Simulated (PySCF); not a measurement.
Structure with atom numbers: `[CH3:1][CH:2]([CH3:3])[C@@H:4]1[CH2:5][P@@:6]1([CH3:7])=[Se:8]`. Hydrogens are named by the atom that carries them. Ha(C5) is cis to C2 on the ring; Hb(C5) is trans to C2 on the ring.

Geometry: PBE0-D3(BJ)/def2-SVP; GIAO shifts from PySCF 2.14, gas phase, non-relativistic, averaged over equivalent atoms.

At PBE0/pcSseg-1 (232 basis functions, 57 s wall time on 1 thread of an AMD EPYC 7B13, shared host):
| atoms | δ (ppm) |
| --- | --- |
| C4 | 38.7 |
| C2 | 34.7 |
| C1 | 24.9 |
| C3 | 22.7 |
| C5 | 22.5 |
| C7 | 17.3 |
| P6 | -100.3 |
| Se8 | -483.5 |
| H(C7) | 1.47 |
| Hb(C5) | 1.41 |
| H(C1) | 1.13 |
| H(C4) | 1.10 |
| H(C3) | 1.06 |
| Ha(C5) | 0.80 |
| H(C2) | 0.70 |

δ = σ(ref) − σ, references computed at the same level: ¹³C (σref 184.41), ¹H (σref 31.27) against TMS; H3PO4 for ³¹P (σref 310.13); Me2Se for ⁷⁷Se (σref 1769.71).

Q: What do these become at mPW1PW91/pcSseg-1?

A: 
```tsv
atoms	δ at mPW1PW91/pcSseg-1	change
C4	38.4	-0.3
C2	34.4	-0.3
C1	24.8	-0.1
C3	22.7	+0.0
C5	22.5	+0.0
C7	17.4	+0.1
P6	-98.8	+1.5
Se8	-483.8	-0.3
H(C7)	1.47	+0.00
Hb(C5)	1.40	-0.01
H(C1)	1.13	+0.00
H(C4)	1.10	+0.00
H(C3)	1.06	+0.00
Ha(C5)	0.81	+0.01
H(C2)	0.69	-0.01
```

Scale: ¹³C (183.54 ppm) and ¹H (31.32 ppm) against TMS; ³¹P (308.48 ppm) against H3PO4; Me2Se for ⁷⁷Se (1759.66 ppm) (reference shieldings calculated alike).

The largest change is at P6 (phosphorus bonded to 3 C, Se, in a 3-membered ring). Cost: 232 basis functions, 45 s wall time on 1 thread of an AMD EPYC 7B13, shared host. The order of the carbon signals is the same at both levels.

Relativistic effects, spin–orbit coupling among them, are left out; they matter for Se and for the light atoms bonded to it. Experimental scales use liquid or dissolved standards, which lie at an offset from isolated H3PO4.
